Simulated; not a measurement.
Bh14+, 93 electrons, occupied as [Rn] 5f7.

Method: non-relativistic Kohn-Sham, LDA (Slater exchange, Perdew-Wang correlation), spin-unpolarised, spherical densities, point nucleus; relativity is left out, which matters for an element this heavy; computed with a radial shooting solver on a logarithmic mesh with Libxc functionals.

Energy parts (hartree):
| part | energy |
|---|---|
| total | -36658.7310 |
| kinetic | 36650.7171 |
| electron-nucleus | -85967.7793 |
| Hartree | 13191.1338 |
| exchange-correlation | -532.8025 |

Orbitals (lengths in bohr, moments of r in powers of bohr; r(max) is where P^2 peaks; r(90%) holds 90 % of the orbital's charge):
orbital  occ.  eigenvalue (hartree)    r(max)  r(90%)      <r^2>       <r^4>
1s          2             -5060.255  0.009383  0.0251  0.0002664   1.784e-07
2s          2             -914.2274   0.05056  0.0899   0.004044  0.00002724
2p          6             -889.4490   0.03904  0.0796   0.002956  0.00001673
3s          2             -250.4054    0.1354   0.210    0.02380   0.0008348
3p          6             -237.8436    0.1264   0.203    0.02155   0.0007127
3d         10             -214.2906   0.09786   0.181    0.01607   0.0004404
4s          2             -76.31495    0.2895   0.426     0.1014     0.01442
4p          6             -70.20061    0.2849   0.426     0.1001     0.01434
4d         10             -58.70156    0.2707   0.424    0.09570     0.01374
4f         14             -42.55138    0.2227   0.406    0.08255     0.01140
5s          2             -25.46208    0.5678   0.819     0.3818      0.2001
5p          6             -22.81162    0.5771   0.844     0.4013      0.2238
5d         10             -17.99755    0.5966   0.902     0.4485      0.2881
5f          7             -11.83937    0.6351    1.04     0.5661      0.4916
6s          2             -10.63468     1.087    1.54      1.369       2.509
6p          6              -9.60112     1.134    1.62      1.505       3.046

The highest occupied level is 6p at -261.26 eV. For comparison, the ionisation energy in NIST's Atomic Spectra Database is 318 eV (theoretical). In exact Kohn-Sham theory the highest level is minus the ionisation energy, but local and semilocal functionals leave it too shallow, through self-interaction and a potential that decays too fast; potentials with the right tail come closer. Summed over all electrons, <r^2> = 26.67 bohr^2, which gives a Langevin (diamagnetic) susceptibility term of -21.1 x 10^-6 cm^3/mol.

Beside tabulated values, note that spin-unpolarised runs miss the spin-polarisation part of the exchange energy of open shells.

Cost: the run behind this took 0.19 s of wall time on one thread (processor not recorded).
